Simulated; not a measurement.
`OCO[SiH3]` + `NC(N)O` → `NC(O)N[SiH3]` + `OCO`  (ligand exchange at the Si–O bond)

Program: an electronic-structure code. Geometries: PBE0-D4/def2-TZVP. ΔE: electronic, gas phase. CCSD(T)/CBS adds triple-zeta CCSD(T) − MP2 to the extrapolated MP2 energy (def2 sets, frozen cores). This one scheme is used for every species. DFT in def2-TZVPP. Each species was taken in one conformer, which may not be the lowest.

```json
{"level": "PBE-D4", "ΔE (eV)": "0.24"}
{"level": "PBE0-D4", "ΔE (eV)": "0.25"}
{"level": "PBE0", "ΔE (eV)": "0.27"}
{"level": "MP2/CBS(def2)", "ΔE (eV)": "0.29"}
```

(1) What does CCSD(T)/CBS give? (Estimate.)

Largest T1 diagnostic among the species: 0.011.

## Answers

(1) Computed: +0.29 eV. The listed levels differ from it by -0.05, -0.04, -0.02, 0.00 eV.

The D4 term adds −0.03 eV with B3LYP and −0.02 eV with PBE0; it sums over pairs of atoms, weighted by their polarisabilities, and B3LYP, whose exchange is more repulsive, gets the larger term. In def2-TZVPP, CCSD(T) changes the Hartree–Fock value by −0.11 eV (the triples alone add −0.02 eV) and MP2 changes it by −0.11 eV.

B3LYP here is the variant with VWN-RPA as its local correlation; programs differ in this.

CCSD(T)/CBS has its own doubt, a few kJ/mol and more with outer-core shells, so smaller differences from it don't rank the levels.

Wall-clock times of runs on species here (7 to 13 atoms): PBE-D4/def2-TZVPP single point (4 runs), 1.1 to 3.2 s each; PBE0-D4/def2-TZVP vibrational analysis (3 runs), 78 s to 3.2 min each. They ran on 2 to 4 threads of various AMD EPYC and Arm Neoverse processors (where recorded). Some hosts were shared, and the program was a development build.
